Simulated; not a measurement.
CH$_{5}$F$_{2}$NOSn (`C[O][Sn]([NH2])([F])[F]`), relaxed with RKS PBE-D4/def2-SVP from a rough embedded geometry. The force threshold is 0.03 eV/Å; the program also tests the step.

Total charge 0; spin multiplicity 1. Sn takes the def2 core potential.

Start:

```xyz
11

C     0.605   -1.466   -0.672
O    -0.015   -1.298    0.585
Sn   -0.967    0.483    0.628
N     0.427    1.953    0.463
F    -1.822    0.671    2.375
F    -2.300    0.537   -0.758
H     1.075   -2.426   -0.726
H     1.306   -0.645   -0.826
H    -0.261   -1.451   -1.476
H     1.213    1.740    1.008
H     0.740    1.903   -0.603
```

By how much does the energy fall, and how many steps does the optimiser take? (Best estimate.)

Computed: 13.46 kcal/mol, in 47 steps, 4 of them rejected.

Which bonds change most? (Estimate.)

The calculation gave: N4–H11 from 1.112 to 1.031 Å; C1–H9 from 1.182 to 1.113 Å; N4–H10 from 0.980 to 1.031 Å; C1–H7 from 1.070 to 1.114 Å.

Give the relaxed structure. (Estimate.)

The calculation gave: 
```xyz
11

C     0.468   -1.961   -0.695
O     0.915   -0.776   -0.039
Sn   -0.421    0.634    0.374
N     0.489    2.367    0.943
F    -1.613    0.082    1.816
F    -1.593    0.711   -1.197
H    -0.073   -2.647   -0.005
H     1.371   -2.491   -1.065
H    -0.191   -1.753   -1.568
H     0.878    2.834    0.110
H    -0.229    2.999    1.328
```
